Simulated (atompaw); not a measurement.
**actinium (Ac): PAW (atompaw) pseudisation with PBE, scalar-relativistic reference atom.**

* Element: Ac
* Generator: atompaw 4.2.0.5
* Type: PAW
* Functional: PBE
* Relativity: scalar-relativistic
* Frozen core: [Xe] 4f14 5d10
* Valence charge: 11
* Reference configuration: 6s2 6p6 6d1 7s2 7p0
* Partial waves: 6s (bound): rc 2.30 bohr; 7s (bound): rc 2.75 bohr; 6p (bound): rc 2.15 bohr; 7p (bound, empty): rc 3.00 bohr; 6d (bound): rc 3.00 bohr; 6d channel at 4.3 Ry: rc 3.00 bohr; 5f channel at -0.05 Ry: rc 3.00 bohr; 5f channel at 2.65 Ry: rc 3.00 bohr
* Local potential: bessel scheme, radius 2.55 bohr
* Core correction: smooth core density matched at 2.90 bohr
* Augmentation charge: besselshape compensation charge, radius 2.70 bohr; PAW radius 3.00 bohr; waves and projectors: custom rrkj gramschmidtortho

Is a potential produced?

No. atompaw 4.2.0.5 stopped with "atompaw: The overlap operator has at least one negative eigenvalue!": the overlap operator built from these waves and projectors is not positive definite.

Run time: the atompaw run behind this lasted 25 s of wall time on one thread (processor not recorded).
